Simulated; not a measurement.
The numbers below are computed, except where a source is named.
All-electron atom: Ti V in [Ar].

Level of theory: scalar-relativistic Kohn-Sham, LDA (Slater exchange, Perdew-Zunger correlation), spin-polarised, spherical densities, finite nucleus; Fermi nuclear charge, rms radius 3.5921 fm (a radial shooting solver on a logarithmic mesh with Libxc functionals).

Energy parts (eV):
part                      energy
total                 -23084.421
kinetic                23269.468
electron-nucleus      -53964.353
Hartree                 8659.549
exchange-correlation   -1049.084

Orbitals (lengths in bohr, moments of r in powers of bohr; <r^-3> diverges for s and p1/2; r(90%) holds 90 % of the orbital's charge):
orbital  occ.  eigenvalue (eV)      <r^4>  r(90%)  <r^-3>     <r^2>
1s          2        -4910.294  0.0001100   0.125       -  0.006540
2s          2        -591.2414    0.02773   0.506       -    0.1255
2p          6        -499.6204    0.02227   0.478   263.9    0.1040
3s          2        -113.6216      1.880    1.45       -     1.094
3p          6         -89.4100      2.501    1.56   34.28     1.229

The highest occupied level is 3p at -89.410 eV. For comparison, the ionisation energy in NIST's Atomic Spectra Database is 99.30 eV (measured). In exact Kohn-Sham theory the highest level is minus the ionisation energy, but local and semilocal functionals leave it too shallow, through self-interaction and a potential that decays too fast; potentials with the right tail come closer. Summed over all electrons, <r^2> = 10.45 bohr^2, which gives a Langevin (diamagnetic) susceptibility term of -8.28 x 10^-6 cm^3/mol.

Timing: the calculation behind this needed 0.09 s on one thread (processor not recorded).
